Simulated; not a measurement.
A nudged elastic band was laid between two geometries of H₇N₃Si (11 atoms, charge 0, multiplicity 1).

Computed with an electronic-structure code, RKS B3LYP-D4/6-31G*.

```yaml
movable_images: 7
climbing_image: yes
spring: 5.0 eV/Å²
optimiser: quadratic models (default)
start_path: through a guess of the saddle point
force_threshold: 0.05 eV/Å
iteration_limit: 60
end_points: relaxed
```

Image 0:

```xyz
11
Properties=species:S:1:pos:R:3
Si 0.045 -0.021 0.235
H -0.214 -0.256 1.687
N 1.764 0.186 0.169
H 2.347 -0.346 0.803
H 2.226 0.325 -0.722
N -0.564 1.377 -0.573
H -1.555 1.450 -0.763
H -0.150 2.280 -0.385
N -0.791 -1.330 -0.534
H -0.819 -2.233 -0.076
H -0.756 -1.433 -1.541
```

Image 8:

```xyz
11
Properties=species:S:1:pos:R:3
Si -1.199 0.070 0.482
H 2.054 -0.011 1.610
N 2.225 -0.050 0.606
H 1.693 -0.850 0.266
H 1.755 0.764 0.213
N -0.822 1.347 -0.633
H -0.576 1.262 -1.614
H -0.931 2.316 -0.358
N -0.914 -1.304 -0.543
H -1.088 -2.241 -0.203
H -0.663 -1.302 -1.527
```

(1) What changes between the two ends?

(2) Give the energies along the band, and the barrier.

(3) What is the geometry of the highest image?

Answers

(1) Bonds broken: Si1–H2, Si1–N3. Bonds formed: H2–N3. H7N3Si becomes H3N + H4N2Si.

(2) It converged. The highest image is number 4 of 0 to 8, 3.32 eV above the first end and 1.73 eV above the last; the last end lies 1.59 eV above the first. Neighbouring images differ by up to 2.1 eV, so the band resolves the path poorly. A vibrational analysis at the climbing image gives 3 clearly imaginary modes (1539i, 132i, 93i cm⁻¹): a point of higher order, so a lower path passes nearby. The orbitals stay closed-shell, which can raise the energy where a bond breaks towards radicals; this wasn't checked here.

| image | path coordinate (Å) | energy (eV) | Si1–H2 (Å) | Si1–N3 (Å) | H2–N3 (Å) |
| --- | --- | --- | --- | --- | --- |
| 0 | 0.00 | 0.00 | 1.49 | 1.73 | 2.53 |
| 1 | 0.72 | 0.06 | 1.49 | 1.73 | 2.58 |
| 2 | 1.43 | 0.19 | 1.50 | 1.74 | 2.64 |
| 3 | 2.15 | 1.19 | 1.50 | 1.74 | 2.15 |
| 4 | 2.86 | 3.32 | 1.66 | 1.94 | 1.41 |
| 5 | 3.49 | 1.97 | 2.21 | 2.17 | 1.03 |
| 6 | 4.13 | 1.89 | 2.41 | 2.85 | 1.01 |
| 7 | 4.76 | 1.62 | 2.89 | 3.24 | 1.02 |
| 8 | 5.39 | 1.59 | 3.44 | 3.43 | 1.02 |

(3) 
```xyz
11
Properties=species:S:1:pos:R:3:forces:R:3
Si -0.267 0.058 0.374 -0.01 -0.01 -0.03
H 0.907 0.035 1.542 0.00 0.00 -0.01
N 1.667 -0.041 0.354 0.01 0.00 -0.01
H 2.157 -0.915 0.155 0.00 0.01 0.01
H 2.223 0.772 0.080 -0.01 -0.01 0.01
N -0.589 1.419 -0.686 0.00 0.01 0.01
H -1.402 1.305 -1.284 0.00 -0.01 0.00
H -0.617 2.340 -0.263 0.00 0.00 0.00
N -0.884 -1.312 -0.503 0.01 0.01 0.02
H -1.078 -2.173 -0.010 0.00 0.00 -0.01
H -0.582 -1.490 -1.457 -0.01 0.00 0.00
```

Run time: 4.1 min on 1 thread of Arm Neoverse V2, on a shared host, peak memory 0.15 GiB.
